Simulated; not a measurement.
`[SiH3][CH2][AlH][SiH2]Cl` + `C=CS` → `C=CSC[SiH3]` + `[AlH2][SiH2]Cl`  (substitution at a C–Al bond)

Gas-phase electronic energies from the program, PBE0-D4/def2-TZVP geometries. CBS: MP2 limit from def2 TZ/QZ plus the TZ coupled-cluster correction, frozen cores. This one scheme is used for every species. DFT in def2-TZVPP. B3LYP here is the variant with VWN-RPA as its local correlation; programs differ in this. Each species was taken in one conformer, which may not be the lowest. Close contacts that the SMILES don't draw, and that count in the energies: Cl···Al 2.50 Å in `[SiH3][CH2][AlH][SiH2]Cl`.

`[SiH3][CH2][AlH][SiH2]Cl`:

```xyz
13

Si    1.036   -1.405    0.865
C    -0.493   -0.457    1.353
Al   -0.902    1.121    0.281
Si   -0.702    0.969   -2.109
Cl    1.092    1.747   -1.097
H     1.164   -2.688    1.611
H     1.000   -1.732   -0.589
H     2.259   -0.600    1.126
H    -1.353   -1.134    1.268
H    -0.420   -0.168    2.408
H    -1.444    2.494    0.852
H    -1.046    2.042   -3.081
H    -0.192   -0.189   -2.889
```

`C=CS`:

Cartesian coordinates in Å:
```
C 0.773 0.629 -0.556
C 0.045 -0.249 0.120
S -1.649 -0.017 0.499
H 0.361 1.561 -0.926
H 1.818 0.430 -0.757
H 0.480 -1.175 0.480
H -1.828 -1.180 1.139
```

`C=CSC[SiH3]`:

Z-matrix (Å, degrees):
```
C
Si 1 1.882
S 1 1.810 2 112.4
H 1 1.094 2 112.6 3 124.6
H 1 1.093 2 109.6 3 -116.6
H 2 1.485 1 110.0 3 -60.6
H 2 1.484 1 109.2 3 59.6
H 2 1.490 1 110.0 3 179.6
C 3 1.744 1 101.1 2 70.2
C 9 1.328 3 123.9 1 -156.8
H 9 1.087 3 115.2 1 27.4
H 10 1.084 9 122.0 3 4.9
H 10 1.083 9 120.4 3 -174.2
```

`[AlH2][SiH2]Cl`:

```xyz
7

Al    0.368   -0.788   -1.146
Si   -0.392    0.699    0.657
Cl    0.531   -0.155    2.324
H     1.737   -0.486   -1.887
H    -0.459   -2.098   -1.482
H    -1.852    0.714    0.940
H     0.066    2.113    0.595
```

Is it downhill or uphill in electronic energy at CCSD(T)/CBS, and by how much? (Estimate.)

The calculation gave: Uphill: ΔE = +15.4 kcal/mol.

What do these levels give: PBE0-D4, B3LYP-D4, B2PLYP, HF/def2-TZVPP, CCSD/def2-TZVPP, MP2/def2-QZVPP? (An estimate is asked.)

Computed: PBE0-D4 16.2, B3LYP-D4 14.6, B2PLYP 14.4, HF/def2-TZVPP 9.5, CCSD/def2-TZVPP 15.0, MP2/def2-QZVPP 15.7 kcal/mol.

Largest T1 diagnostic among the species: 0.012.

The D4 term adds +1.0 kcal/mol with B3LYP and +0.6 kcal/mol with PBE0; it sums over pairs of atoms, weighted by their polarisabilities, and B3LYP, whose exchange is more repulsive, gets the larger term. In def2-TZVPP, CCSD(T) changes the Hartree–Fock value by +6.3 kcal/mol (the triples alone add +0.8 kcal/mol) and MP2 changes it by +6.5 kcal/mol.

Wall times of runs on species here (7 to 13 atoms): PBE0-D4/def2-TZVPP single point (4 runs), 0.75 to 6.5 s each on 2 to 4 threads; B3LYP-D4/def2-TZVPP single point (4 runs), 0.9 to 11 s each on 2 to 4 threads; MP2/def2-QZVPP single point (3 runs), 12 to 47 s each on 2 to 4 threads; PBE0-D4/def2-TZVP vibrational analysis (2 runs), 20 to 69 s each on 2 to 4 threads; CCSD(T)/def2-TZVPP single point (4 runs), 6 s to 17 min each on 2 to 4 threads; CCSD(T)/def2-QZVPP single point, 5.6 min on 4 threads. They ran on various Arm Neoverse and Intel Xeon processors. The hosts were shared with other jobs. The program was a development build.
